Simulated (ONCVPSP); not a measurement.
PBE ONCV dataset for astatine (At), fully relativistic all-electron reference.

astatine (At), optimised norm-conserving Vanderbilt (ONCV), made with ONCVPSP 4.0.1 (PBE, fully relativistic). Core [Kr] 4d10 4f14, reference 5s2 5p6 5d10 6s2 6p4.5 (charge +0.5). Waves: 5s+6s: rc 1.35 bohr, ncon 3, nbas 7, qcut 11 1/bohr, 2 projectors; 5p+6p: rc 1.25 bohr, ncon 4, nbas 7, qcut 11.2 1/bohr, 2 projectors; 5d: rc 1.65 bohr, ncon 4, nbas 9, qcut 10.7 1/bohr, 2 projectors, debl 2.1 Ha. Local part: polynomial inside 0.90 bohr (lpopt 5, dvloc0 4 Ha). Core correction: Teter function, fcfact 4.25, rcfact 1.25.

Open shells are filled in proportion to 2j + 1.

Question: Estimate the cutoffs (Ha) at which the residual kinetic energy of the hardest occupied pseudo-wave falls to 1 and 0.1 mHa per electron.

Answer: 47 Ha and 54 Ha.

Question: What does a ghost test show?

Answer: No bound ghost flagged; GHOST(+) flagged for s at 119.7 eV, p3/2 at 444.8 eV.

Question: Tests: 5s2 5p6 5d10 6s2 6p5; 5s2 5p6 5d10 6s2 6p4; 5s2 5p6 5d10 6s2 6p3; 5s2 5p6 5d10 6s2 6p1. Which has the largest error in its energy relative to the reference configuration, and how large is it?

Answer: 5s2 5p6 5d10 6s2 6p1, with +3.6 meV (all-electron minus pseudo) on +90.58 eV.

Timing: the ONCVPSP run behind this took 8.2 s on one thread (processor not recorded).
